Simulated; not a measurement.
Fm3+, configuration [Rn] 5f11. Calculated with a radial shooting solver on a logarithmic mesh with Libxc functionals: Dirac Kohn-Sham, PBE, spin-unpolarised, spherical densities, point nucleus; open shells fill j = l - 1/2 first. Some entries of the table are withheld. Estimate them.

orbital  occ.  eigenvalue (hartree)  <r> (bohr)  <1/r> (bohr^-1)
1s1/2       2             -5240.360     0.01196            145.0
2s1/2       2             -1011.916     0.04936            37.36
2p1/2       2             -977.6664     0.03949            37.16
2p3/2       4             -762.4492     0.05089            25.12
3s1/2       2             -262.7744      0.1292            13.41
3p1/2       2             -247.3356         (1)            13.27
3p3/2       4             -196.6586         (2)            10.07
3d3/2       4             -173.3063      0.1211            9.976
3d5/2       6             -163.5908      0.1270            9.396
4s1/2       2             -70.84972      0.2788            5.743
4p1/2       2             -63.75174      0.2759            5.618
4p3/2       4             -49.99403      0.3148            4.524
4d3/2       4             -39.05420      0.3084            4.351
4d5/2       6             -36.61724      0.3195            4.146
4f5/2       6                   (3)      0.3022            3.908
4f7/2       8                   (4)      0.3075            3.831
5s1/2       2             -17.10457      0.5667            2.604
5p1/2       2             -14.18939      0.5841            2.487
5p3/2       4             -10.62657      0.6655            2.068
5d3/2       4              -6.42497      0.7271            1.849
5d5/2       6              -5.89829      0.7548            1.767
6s1/2       2              -3.26773       1.240            1.090
6p1/2       2              -2.39021         (5)           0.9710
6p3/2       4              -1.81378         (6)           0.7950
5f5/2       6              -1.30540       1.050            1.265
5f7/2       5              -1.22904       1.082            1.228

Answer. 
(1) 3p1/2 <r> (bohr): 0.1208
(2) 3p3/2 <r> (bohr): 0.1412
(3) 4f5/2 eigenvalue (hartree): -22.20222
(4) 4f7/2 eigenvalue (hartree): -21.52540
(5) 6p1/2 <r> (bohr): 1.372
(6) 6p3/2 <r> (bohr): 1.621

Run time: the run behind this took 0.21 s (wall time) on one thread (processor not recorded).
